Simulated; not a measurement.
The gradient vanishes at this geometry of CH4F2Si.

```xyz
8

F      1.2412     0.8759     1.1837
Si    -0.9560    -0.0843    -0.1309
F      1.5479    -1.1223     0.2312
C      0.9558     0.1190     0.0580
H     -1.5552     1.2726    -0.3002
H     -1.2194    -0.9151    -1.3431
H     -1.4782    -0.7495     1.0965
H      1.4640     0.6037    -0.7951
```
Charge 0, spin multiplicity 1.

Task: A frequency calculation with PBE/def2-TZVP, restricted follows. What does it show?

Result: Minimum. Harmonic wavenumbers (cm⁻¹): 122, 201, 277, 458, 562, 598, 735, 865, 898, 907, 986, 1056 (the lowest ones). Another start of this set ends 104.4 kcal/mol lower at this level (C[SiH](F)F; Cs).
